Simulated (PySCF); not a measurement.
SZn (SMILES [S]=[Zn]), singlet, at a GFN2-xTB geometry (such geometries of metal compounds can be far from the true shape).

Here is a job for PySCF.
```python
from pyscf import gto, scf, dft, solvent

mol = gto.M(
    atom='''
Zn   -0.000000   -0.000000   -0.715183
S     0.000000    0.000000    1.340968
''',
    basis='6-31g*',
    charge=0,
    spin=0,
    verbose=4,
)

mf = dft.RKS(mol)
mf.xc = 'pbe'
mf = mf.PCM()
mf.with_solvent.method = 'IEF-PCM'
mf.with_solvent.eps = 78.3553
mf.kernel()
```

**Question.** Estimate the Mulliken (on the basis functions themselves) charges in atom order that PySCF with PBE/6-31G*, IEF-PCM(water) returns for this input.

**Answer.** Zn1 0.85, S2 -0.85

**Question.** Give the HOMO energy at the level PBE/6-31G*, IEF-PCM(water).

**Answer.** -4.84 eV

**Question.** What dipole moment does PBE/6-31G*, IEF-PCM(water) give?

**Answer.** 10.99 D

**Question.** What nuclear repulsion energy does PBE/6-31G*, IEF-PCM(water) give?

**Answer.** 123.5342 Eh

**Question.** What total energy does PBE/6-31G*, IEF-PCM(water) give?

**Answer.** -2176.8026 Eh
